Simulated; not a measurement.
C4H6F2O can be A, `F[C@@H]1CCO[C@H]1F`, or B, `F[C@@H]1CO[C@@H](F)C1`.

Calculated with an electronic-structure code (gas phase, PBE0-D4/def2-TZVP geometries, no zero-point term in ΔE). CCSD(T)/CBS adds triple-zeta CCSD(T) − MP2 to the extrapolated MP2 energy (def2 sets, frozen cores). Functionals use def2-TZVPP. B3LYP here is the variant with VWN-RPA as its local correlation; programs differ in this.

Task: Which isomer does CCSD(T)/CBS put lower? Give the gap. (Best estimate.)

Result: the program gave: B, by 0.7 kcal/mol.

Task: Give E(B) − E(A) in kcal/mol with B2PLYP, PBE-D4, CCSD/def2-TZVPP, MP2/def2-TZVPP, BLYP-D4, r2SCAN-D4, B3LYP. (An estimate is asked.)

Result: Computed: B2PLYP -0.7, PBE-D4 -0.9, CCSD/def2-TZVPP -0.4, MP2/def2-TZVPP -0.4, BLYP-D4 -0.7, r2SCAN-D4 -0.6, B3LYP -0.9. None reverses the order clearly.

Task: Does the order hold for the free energy at 298.15 K (harmonic terms from PBE0-D4)? (Estimate.)

Result: Computed: Yes: G(B) − G(A) = -0.9 kcal/mol. Modes under 60 cm⁻¹, often nearly free rotors, make the harmonic entropy too high.

Largest T1 diagnostic: 0.012.

Leaving LDA and LC-ωPBE aside and taking each functional with its dispersion term where it has one, the values spread over 0.2 kcal/mol, from PBE-D4 to r2SCAN-D4. At CCSD(T), def2-SVP lies +1.6 kcal/mol from the extrapolated value and def2-TZVPP +0.3 kcal/mol.

Wall-clock times of runs on species here (13 atoms): BLYP-D4/def2-TZVPP single point (2 runs), 1.1 to 3.3 s each; PBE0-D4/def2-TZVPP single point (2 runs), 1.6 to 4.6 s each; CCSD(T)/def2-SVP single point (2 runs), 6.5 to 15 s each; CCSD(T)/def2-TZVPP single point (2 runs), 5.5 to 12 min each. They ran on 4 threads of AMD EPYC 9R45 or Intel Xeon Platinum 8259CL. The hosts were shared, and the program was a development build.
